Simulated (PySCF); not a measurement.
PySCF input (PW6B95/def2-TZVPD):

```python
from pyscf import gto, scf, dft

mol = gto.M(
    atom='''
    B    -0.80708184    0.23355661   -0.04263948
    N     0.70790059   -0.11185525    0.01263700
    H    -1.54209566   -0.74848484   -0.37384746
    H    -1.13051212    1.32525768   -0.32548686
    H    -1.51449509   -0.44506862    0.76568210
    H     0.92283706   -1.07938073    0.26504867
    H     1.19131778    0.49176416    0.68657754
    H     1.15305309    0.07111606   -0.89323561
    ''',
    basis='def2-tzvpd',
    charge=1,
    spin=1,
    verbose=4,
)

mf = dft.UKS(mol, xc='pw6b95').density_fit(auxbasis='def2-universal-jkfit')
mf.grids.level = 3
mf.conv_tol = 1e-9
mf.max_cycle = 100
mf.max_memory = 1500
mf.kernel()
if not mf.converged:
    mf = mf.newton()
    mf.kernel(mf.make_rdm1())
for _ in range(2):
    mo, _, stable, _ = mf.stability(return_status=True)
    if stable:
        break
    mf.kernel(mf.make_rdm1(mo, mf.mo_occ))
mf.analyze()
```

End of the output:

```
Extra cycle  E= -83.0099326982184  delta_E= -9.81e-13  |g|= 7.55e-07  |ddm|= 1.67e-06
converged SCF energy = -83.0099326982184  <S^2> = 0.75196991  2S+1 = 2.0019689
uhf_internal: lowest eigs of H = [0.30188117 0.4926492  0.50602218]
<class 'pyscf.df.df_jk.DFUKS'> wavefunction is stable in the internal stability analysis
**** SCF Summaries ****
Total Energy =                         -83.009932698218407
Nuclear Repulsion Energy =              41.138909513220597
One-electron Energy =                 -187.041789994409584
Two-electron Energy =                   62.892947782970580
Two-electron Coulomb Energy =           75.926762152705152
DFT Exchange-Correlation Energy =      -13.033814369734568
HOMO-LUMO gap [eV] =                     4.097732132673075
**** MO energy ****
                             alpha | beta                alpha | beta
MO #1   energy= -14.7844490468873  | -14.7847244977247  occ= 1 | 1
MO #2   energy= -7.09844987440194  | -7.09344388514005  occ= 1 | 1
MO #3   energy= -1.22484950375916  | -1.22343786532874  occ= 1 | 1
MO #4   energy= -0.86133184949451  | -0.825822471482818 occ= 1 | 1
MO #5   energy= -0.808908150288728 | -0.807741211122076 occ= 1 | 1
MO #6   energy= -0.805029856190992 | -0.800308165282596 occ= 1 | 1
MO #7   energy= -0.723727620140389 | -0.705820831056817 occ= 1 | 1
MO #8   energy= -0.610344840591168 | -0.602990840734329 occ= 1 | 1
MO #9   energy= -0.508387253278041 | -0.357798373694278 occ= 1 | 0
MO #10  energy= -0.2037137281482   | -0.201244409678324 occ= 0 | 0
MO #11  energy= -0.148596451394248 | -0.141548011992686 occ= 0 | 0
MO #12  energy= -0.127943077725667 | -0.125525154766177 occ= 0 | 0
MO #13  energy= -0.125190504027609 | -0.119709170738217 occ= 0 | 0
MO #14  energy= -0.124838562516342 | -0.100159450738179 occ= 0 | 0
MO #15  energy= -0.0980296496740246 | -0.0925345896219861 occ= 0 | 0
MO #16  energy= -0.0876315609282838 | -0.0819968839033139 occ= 0 | 0
MO #17  energy= -0.070371884468658 | -0.059262793530931 occ= 0 | 0
MO #18  energy= -0.0630041004442606 | -0.056574646057122 occ= 0 | 0
MO #19  energy= -0.047694067363938 | -0.0429834889137248 occ= 0 | 0
MO #20  energy= -0.0412756861271473 | -0.0274813159306982 occ= 0 | 0
MO #21  energy= -0.0342446771630158 | -0.0244289035757872 occ= 0 | 0
MO #22  energy= -0.00702390633482565 | -0.000338184703457265 occ= 0 | 0
MO #23  energy= 0.00603312998314662 | 0.0116709643859904 occ= 0 | 0
MO #24  energy= 0.0200512310073531 | 0.0263388306211282 occ= 0 | 0
MO #25  energy= 0.0346379170495742 | 0.0419908380115803 occ= 0 | 0
MO #26  energy= 0.0496547563661366 | 0.0645045080649568 occ= 0 | 0
MO #27  energy= 0.0597366476252596 | 0.0672287951761516 occ= 0 | 0
MO #28  energy= 0.0873651334879029 | 0.0913845301373184 occ= 0 | 0
MO #29  energy= 0.0907416776180044 | 0.095863251779079  occ= 0 | 0
MO #30  energy= 0.095017494850079  | 0.103904732489948  occ= 0 | 0
MO #31  energy= 0.108417462682133  | 0.115246087334595  occ= 0 | 0
MO #32  energy= 0.110919706966844  | 0.11585948944241   occ= 0 | 0
MO #33  energy= 0.116111494243344  | 0.119470065050562  occ= 0 | 0
MO #34  energy= 0.154037960186951  | 0.157131856668268  occ= 0 | 0
MO #35  energy= 0.154847779401308  | 0.162958202638278  occ= 0 | 0
MO #36  energy= 0.160923866815252  | 0.165418196118272  occ= 0 | 0
MO #37  energy= 0.161040803186915  | 0.167182723142384  occ= 0 | 0
MO #38  energy= 0.175823757764191  | 0.184250778013629  occ= 0 | 0
MO #39  energy= 0.177634428069744  | 0.186676046428779  occ= 0 | 0
MO #40  energy= 0.192498068588975  | 0.196756346773489  occ= 0 | 0
MO #41  energy= 0.198710383649073  | 0.207270008471158  occ= 0 | 0
MO #42  energy= 0.217097104345305  | 0.225702755046054  occ= 0 | 0
MO #43  energy= 0.237365184730301  | 0.24428229918585   occ= 0 | 0
MO #44  energy= 0.251786221258975  | 0.256550490815368  occ= 0 | 0
MO #45  energy= 0.264396435389919  | 0.267879817931276  occ= 0 | 0
MO #46  energy= 0.280695649542621  | 0.289157117709346  occ= 0 | 0
MO #47  energy= 0.293315610203293  | 0.297593224820581  occ= 0 | 0
MO #48  energy= 0.302826740480968  | 0.306369219841753  occ= 0 | 0
MO #49  energy= 0.309894470148563  | 0.319863981084026  occ= 0 | 0
MO #50  energy= 0.319550982385822  | 0.326439867402522  occ= 0 | 0
MO #51  energy= 0.370734891560653  | 0.373205581215529  occ= 0 | 0
MO #52  energy= 0.394053441896428  | 0.414270611697395  occ= 0 | 0
MO #53  energy= 0.427628072262383  | 0.437263661943843  occ= 0 | 0
MO #54  energy= 0.474361038185411  | 0.483267035816223  occ= 0 | 0
MO #55  energy= 0.476494541744378  | 0.483932612932926  occ= 0 | 0
MO #56  energy= 0.491515349707089  | 0.49367364513223   occ= 0 | 0
MO #57  energy= 0.498583216435378  | 0.501690940038189  occ= 0 | 0
MO #58  energy= 0.532837654870447  | 0.542772344185872  occ= 0 | 0
MO #59  energy= 0.570170841870633  | 0.585085055936624  occ= 0 | 0
MO #60  energy= 0.590803165071275  | 0.604066678242196  occ= 0 | 0
MO #61  energy= 0.623103028889638  | 0.625844408435475  occ= 0 | 0
MO #62  energy= 0.653387237737538  | 0.656860387670156  occ= 0 | 0
MO #63  energy= 0.690212556423749  | 0.701480817451889  occ= 0 | 0
MO #64  energy= 0.727135595623066  | 0.736233194616362  occ= 0 | 0
MO #65  energy= 0.780058604083203  | 0.788719658337538  occ= 0 | 0
MO #66  energy= 0.920883354785201  | 0.932994788322118  occ= 0 | 0
MO #67  energy= 0.923316351577001  | 0.952252389981343  occ= 0 | 0
MO #68  energy= 1.03699628646679   | 1.03954021167913   occ= 0 | 0
MO #69  energy= 1.04825391000486   | 1.05556770554636   occ= 0 | 0
MO #70  energy= 1.05747447324492   | 1.07344544425419   occ= 0 | 0
MO #71  energy= 1.10847551455871   | 1.12010492686075   occ= 0 | 0
MO #72  energy= 1.14106524920541   | 1.14747858430692   occ= 0 | 0
MO #73  energy= 1.19915152236458   | 1.21129858434196   occ= 0 | 0
MO #74  energy= 1.26506765350744   | 1.2791363508893    occ= 0 | 0
MO #75  energy= 1.36552838417204   | 1.37686869877535   occ= 0 | 0
MO #76  energy= 1.37591886058446   | 1.40139997303701   occ= 0 | 0
MO #77  energy= 1.40037189125712   | 1.40278164142801   occ= 0 | 0
MO #78  energy= 1.54402033543197   | 1.55542858430095   occ= 0 | 0
MO #79  energy= 1.55071200166245   | 1.5703896159848    occ= 0 | 0
MO #80  energy= 1.60880735377757   | 1.63794924853047   occ= 0 | 0
MO #81  energy= 1.64465915960795   | 1.66495411545965   occ= 0 | 0
MO #82  energy= 1.6593027186868    | 1.68203769092138   occ= 0 | 0
MO #83  energy= 1.68514236744091   | 1.6953492745083    occ= 0 | 0
MO #84  energy= 1.70965953018036   | 1.73588720033839   occ= 0 | 0
MO #85  energy= 1.72909285302797   | 1.74438586098053   occ= 0 | 0
MO #86  energy= 1.73551157252423   | 1.76065793386955   occ= 0 | 0
MO #87  energy= 1.77656802259498   | 1.78776554904504   occ= 0 | 0
MO #88  energy= 1.79391131296696   | 1.80710877010165   occ= 0 | 0
MO #89  energy= 1.89666706837196   | 1.90619427344157   occ= 0 | 0
MO #90  energy= 1.92002358423885   | 1.94222213861753   occ= 0 | 0
MO #91  energy= 1.96334915697961   | 1.99825420803035   occ= 0 | 0
MO #92  energy= 1.98835165476018   | 2.00493423105706   occ= 0 | 0
MO #93  energy= 2.09012175204521   | 2.09482149158631   occ= 0 | 0
MO #94  energy= 2.09516808381222   | 2.12244029732255   occ= 0 | 0
MO #95  energy= 2.18693267814866   | 2.20259700199569   occ= 0 | 0
MO #96  energy= 2.20415568416883   | 2.22223089070832   occ= 0 | 0
MO #97  energy= 2.25550828841654   | 2.26175357380728   occ= 0 | 0
MO #98  energy= 2.29595168321684   | 2.31547343708027   occ= 0 | 0
MO #99  energy= 2.35119563653207   | 2.36112386309511   occ= 0 | 0
MO #100 energy= 2.51009649127379   | 2.5145955049901    occ= 0 | 0
MO #101 energy= 2.53118904371499   | 2.54090231034613   occ= 0 | 0
MO #102 energy= 2.5742793315144    | 2.57570205708752   occ= 0 | 0
MO #103 energy= 2.58303598001482   | 2.58879328585227   occ= 0 | 0
MO #104 energy= 2.62160889824491   | 2.63753200124148   occ= 0 | 0
[...]
```
